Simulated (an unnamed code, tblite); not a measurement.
Forces on cis-RuBr2(CO)4 (RuC₄Br₂O₄) at its PBE-D4/def2-SVP geometry. The state is a singlet with charge 0.

In the def2 sets Ru takes a core potential; there is no spin–orbit coupling. The xTB rows come from tblite.

GFN2-xTB (tblite), largest force 2.34 eV/Å:

```xyz
11
positions Å, forces eV/Å
Ru    0.101   -0.011    0.078    0.178   -0.015    0.141
Br    1.024    1.412    2.013   -0.031   -0.088   -0.097
C    -0.513   -1.121   -1.341   -0.695   -1.130   -1.504
O    -0.879   -1.800   -2.199    0.783    1.345    1.752
Br    1.995   -1.734    0.333   -0.090    0.101    0.004
C    -1.264    1.310   -0.041   -1.465    1.360   -0.174
O    -2.087    2.115   -0.106    1.695   -1.609    0.174
C     1.402    0.975   -1.014    0.822    0.740   -0.916
O     2.209    1.538   -1.601   -1.420   -1.102    1.244
C    -0.770   -1.042    1.505   -0.782   -0.749    0.944
O    -1.217   -1.643    2.372    1.003    1.148   -1.567
```

LDA (SPW92)/def2-TZVP (unnamed code), largest force 1.57 eV/Å:

```
Ru -0.004 0.005 0.000
Br -0.204 -0.318 -0.430
C -0.238 -0.450 -0.565
O 0.478 0.881 1.118
Br -0.422 0.385 -0.056
C -0.542 0.532 -0.041
O 1.073 -1.046 0.088
C 0.655 0.435 -0.443
O -1.098 -0.775 0.818
C -0.326 -0.476 0.694
O 0.627 0.827 -1.183
```

PBE0-D4/def2-TZVP (unnamed code), largest force 2.63 eV/Å:

```
Ru 0.391 -0.037 0.306
Br -0.144 -0.173 -0.262
C -0.785 -1.387 -1.787
O 0.824 1.526 1.932
Br -0.265 0.217 -0.055
C -1.725 1.654 -0.163
O 1.855 -1.812 0.149
C 1.717 1.251 -1.356
O -1.846 -1.294 1.357
C -1.059 -1.326 1.863
O 1.036 1.382 -1.985
```

Time and hardware: inputs of 11 atoms, on AMD EPYC 7R13. PBE0-D4/def2-TZVP single point in the unnamed code, 6 s on one NVIDIA H100 GPU, with 2 threads. The times give a sense of scale. The hosts and some GPUs were shared with other jobs. The unnamed code was a development build.
